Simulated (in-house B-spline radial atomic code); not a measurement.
**PBE excitations of Db VI (Db5+)**

Method: PBE. Computed with an all-electron radial atomic-structure program (B-spline basis): linear response of the closed shell [Rn] 5f14 with the functional's adiabatic kernel; scalar-relativistic (spin-free one-electron X2C), finite nucleus, no spin-orbit coupling, no double excitations, S, P, D and F terms only; shells from n = 4 respond. Only terms of natural parity with L up to 3 were computed.

Spin-orbit coupling is strong here, so these LS terms don't match observed levels.

Command:
```bash
python run_td.py task.json out
```
Settings (radii: box in bohr, nucleus in fm):
```
Z                        105
electrons                100
configuration            [Rn] 5f14
hamiltonian              x2c
method                   pbe,pbe
box_radius               16.35
rms_radius               5.95995
intervals                69
```

Time taken, with all properties: 3.6 s on 1 thread of AMD EPYC 9R45 96-Core Processor (Zen 5), with other jobs on the host.

The lowest states, in the order of their Tamm-Dancoff energies; the method's threshold (minus the highest occupied level) is 76.41 eV. Labels give the largest channel, * marks a mixed state, and oscillator strengths are full-response dipole values. Semilocal kernels can invert the small singlet-triplet splittings of Rydberg terms. Energies in eV:

| state | full response | Tamm-Dancoff | oscillator strength |
| --- | --- | --- | --- |
| 5f → 6d 3P | 26.164 | 26.211 | - |
| 5f → 6d 3F | ? | ? | - |
| 5f → 6d 1F | 27.252 | 27.265 | - |
| 5f → 7s 3F | 28.782 | 28.787 | - |
| 5f → 7s 1F | 28.985 | 28.989 | - |
| 5f → 6d 1P | 28.751 | 29.018 | 0.319 |
| 6p → 6d 3P | ? | ? | - |
| 6p → 6d 3F | 38.96 | 39.01 | - |
| 5f → 7p 3D | 40.50 | 40.51 | - |
| 6p → 6d 1F | 40.69 | 40.73 | - |

Task: Where does 5f → 6d 3F lie?

Result: At 26.563 eV in full response, 26.585 eV in Tamm-Dancoff.

Task: Where does 6p → 6d 3P lie?

Result: At 38.57 eV in full response, 38.63 eV in Tamm-Dancoff.

Task: How large is the singlet-triplet splitting of 5f → 6d (F terms) in Tamm-Dancoff?

Result: 0.681 eV, from the unrounded values.

Task: What polarisabilities and dispersion coefficient does the method give?

Result: Dipole 3.587 bohr³, quadrupole 5.169 bohr⁵, C6 21.37 hartree·bohr⁶ for two such species.
